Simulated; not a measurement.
The same isomerisation along the group B, Ga, In.

Program: an electronic-structure code. Geometries: PBE0-D4/def2-TZVP. ΔE: electronic, gas phase. CCSD(T)/CBS adds triple-zeta CCSD(T) − MP2 to the extrapolated MP2 energy (def2 sets, frozen cores). DFT in def2-TZVPP. B3LYP here is the variant with VWN-RPA as its local correlation; programs differ in this. Elements past krypton have def2 core potentials. For Ga, In outer-core shells are correlated without core-valence functions, which leaves a few kJ/mol of doubt a bond. Scalar relativity is left out up to krypton. Each species was taken in one conformer, which may not be the lowest. Close contacts that the SMILES don't draw, and that count in the energies: Ga···O 2.21 Å in `OC[CH2][GaH2]`; In···O 2.48 Å in `OC[CH2][InH2]`.

```csv
reaction,B3LYP-D4 (kJ/mol),ωB97M-V (kJ/mol),PBE-D4 (kJ/mol),r2SCAN-D4 (kJ/mol)
`BCCO` → `CBCO`,-44,-44,-48,-47
`OC[CH2][GaH2]` → `[CH3][GaH][CH2]O`,13,21,12,19
`OC[CH2][InH2]` → `[CH3][InH][CH2]O`,21,29,19,27
```

Question: Give the CCSD(T)/CBS values in the same order. (Best estimate.)

Answer: Computed: -40, 17, 28 kJ/mol.

Largest T1 diagnostic: 0.013, for `OC[CH2][InH2]`.

Wall-clock times of runs on species here (11 atoms): PBE-D4/def2-TZVPP single point (6 runs), 1.6 to 3.8 s each; CCSD(T)/def2-TZVPP single point (6 runs), 72 s to 4.2 min each. They ran on 2 to 4 threads of various Arm Neoverse and Intel Xeon processors. The hosts were shared with other jobs. The program was a development build.
